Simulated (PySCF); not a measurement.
H4AlClO3Si, singlet, at the geometry of the source list.

Input for PySCF:
```python
from pyscf import gto, scf, dft
from pyscf.prop import polarizability

mol = gto.Mole()
mol.atom = '''
    Si    2.00590000    0.15670000   -0.24210000
    Cl    2.72710000   -0.78780000    1.37090000
    O     0.39410000    0.17570000   -0.17790000
    Al   -1.25890000   -0.06160000    0.03530000
    O    -1.73320000   -1.62480000    0.19260000
    O    -2.29780000    1.22510000    0.07140000
    H     2.40210000   -0.56870000   -1.44370000
    H     2.42070000    1.55710000   -0.19950000
    H    -2.42020000   -2.24010000    0.39780000
    H    -2.23980000    2.16840000   -0.00480000
'''
mol.basis = '6-31g'
mol.verbose = 4
mol.build()

mf = dft.RKS(mol)
mf.xc = 'pbe'
mf.kernel()
alpha = mf.Polarizability().polarizability()[2, 2]
print('alpha_zz =', alpha)
```

**Question.** Give the HOMO energy at the level PySCF with PBE/6-31G, polarisability.

**Answer.** -6.86 eV

**Question.** What is the computed HOMO-LUMO gap (PBE/6-31G, polarisability)?

**Answer.** 5.63 eV

**Question.** Give the Mulliken (on the basis functions themselves) charges in atom order at the level PBE/6-31G, polarisability.

**Answer.** Si1 0.82, Cl2 -0.25, O3 -0.95, Al4 1.44, O5 -0.86, O6 -0.84, H7 -0.08, H8 -0.08, H9 0.40, H10 0.40

**Question.** What total energy does PBE/6-31G, polarisability give?

**Answer.** -1219.4993 Eh

**Question.** What is the computed number of basis functions (PBE/6-31G, polarisability)?

**Answer.** 74

**Question.** Roughly what does it cost on one core?

**Answer.** roughly 15 core-seconds.
